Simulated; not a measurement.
Reactions of AlClH$_{7}$NSi$_{2}$ (`[NH2][AlH][SiH2][SiH2]Cl`).

Gas-phase electronic energies from the program, PBE0-D4/def2-TZVP geometries. CBS: MP2 limit from def2 TZ/QZ plus the TZ coupled-cluster correction, frozen cores. This one scheme is used for every species. For Ga, Se outer-core shells are correlated without core-valence functions, which leaves a few kJ/mol of doubt a bond. Scalar relativity is left out up to krypton. Each species was taken in one conformer, which may not be the lowest. Close contacts that the SMILES don't draw, and that count in the energies: Ga···Cl 2.78 Å in `Cl[SiH2][CH2][GaH2]`; Cl···B 2.28 Å in `B[SiH2][SiH2]Cl`.

Problem. Order these by ΔE at CCSD(T)/CBS, lowest first. (Estimate.)
A. `[NH2][AlH][SiH2][SiH2]Cl` + `C=C=N` → `C=C=N[SiH2]Cl` + `[NH2][AlH][SiH3]`
B. `[NH2][AlH][SiH2][SiH2]Cl` → `[NH2][AlH][SiH3]` + `[SiH]Cl`
C. `[NH2][AlH][SiH2][SiH2]Cl` + `BC#CN` → `NC#[C][AlH][NH2]` + `B[SiH2][SiH2]Cl`
D. `[NH2][AlH][SiH2][SiH2]Cl` + `BSC=C` → `B[S][AlH][NH2]` + `C=C[SiH2][SiH2]Cl`
E. `[NH2][AlH][SiH2][SiH2]Cl` + H₂Se → `[NH2][AlH][SeH]` + `[SiH3][SiH2]Cl`
F. `[NH2][AlH][SiH2][SiH2]Cl` + `CC=N` → `C/C=N\[SiH2]Cl` + `[NH2][AlH][SiH3]`
G. `[NH2][AlH][SiH2][SiH2]Cl` + `O[CH2][GaH2]` → `Cl[SiH2][CH2][GaH2]` + `[NH2][AlH][SiH2]O`

Solution. G (-206.1 kJ/mol), D (-110.6 kJ/mol), E (-101.1 kJ/mol), A (-55.6 kJ/mol), F (-32.0 kJ/mol), C (+52.3 kJ/mol), B (+211.0 kJ/mol).

Largest T1 diagnostic: 0.015, for `BC#CN`.

Wall times of runs on species here (3 to 12 atoms): PBE0-D4/def2-TZVP relaxation (19 runs), 3.7 to 78 s each; PBE0-D4/def2-TZVP vibrational analysis (15 runs), 4.5 s to 3.8 min each. They ran on 2 to 4 threads of various AMD EPYC, Arm Neoverse and Intel Xeon processors (where recorded). Some hosts were shared with other jobs. The program was a development build.
